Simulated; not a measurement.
The numbers below are computed, except where a source is named.
Np41+, configuration [Kr] 4d10 4f6. Level of theory: Dirac Kohn-Sham, LB94 model potential, spin-unpolarised, spherical densities, finite nucleus; open shells fill j = l - 1/2 first; Fermi nuclear charge, rms radius 5.7436 fm (a radial shooting solver on a logarithmic mesh with Libxc functionals).

Spin-orbit splittings of the eigenvalues, e(l+1/2) - e(l-1/2), with zeta = 2 splitting/(2l+1) and mean radii in bohr:

shell  occ.  splitting (eV)  zeta (eV)  <r> j=l-1/2  <r> j=l+1/2
2p        6            4070       2713      0.04482      0.05519
3p        6           947.8      631.8       0.1351       0.1533
3d       10           191.8      76.71       0.1321       0.1375
4p        6           274.3      182.9       0.2998       0.3313
4d       10           53.37      21.35       0.3217       0.3305
4f        6               ?          ?       0.3044       0.3083

Estimate the 4f splitting.

Answer. 15.71 eV (zeta = 4.489 eV).

The calculation behind this took 0.24 s (wall time) on one thread (processor not recorded).
